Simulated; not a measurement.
Consider the substitution at a C–N bond: `N/C=C(\O)F` + HBr → `O/C(F)=C\Br` + NH₃.

Program: an electronic-structure code. Geometries: PBE0-D4/def2-TZVP. ΔE: electronic, gas phase. CCSD(T)/CBS adds triple-zeta CCSD(T) − MP2 to the extrapolated MP2 energy (def2 sets, frozen cores). This one scheme is used for every species. Double bonds are as drawn, so ΔE can hold a change between cis and trans. For Br outer-core shells are correlated without core-valence functions, which leaves a few kJ/mol of doubt a bond. Scalar relativity is left out up to krypton. One conformer a species, not always the lowest.

```tsv
species	CCSD(T)/CBS(def2) energy (Eh)
`N/C=C(\O)F`	-308.14071
HBr	-2573.91920
`O/C(F)=C\Br`	-2825.55684
NH₃	-56.50880
```

**Question.** Work out ΔE.

**Answer.** ΔE = (-2825.55684) + (-56.50880) − (-308.14071) − (-2573.91920) = -0.00573 Eh = -0.16 eV.

Largest T1 diagnostic among the species: 0.012.

In def2-TZVPP, CCSD(T) changes the Hartree–Fock value by −0.09 eV (the triples alone add −0.03 eV) and MP2 changes it by −0.17 eV.

Wall times of runs on species here (2 to 9 atoms): PBE0-D4/def2-TZVPP single point (4 runs), 0.46 to 2.5 s each; CCSD(T)/def2-TZVPP single point (4 runs), 0.89 s to 1.9 min each. They ran on 2 to 4 threads of AMD EPYC 7R13 or Arm Neoverse V1 (where recorded). Some hosts were shared, so the times are rough. The program was a development build.
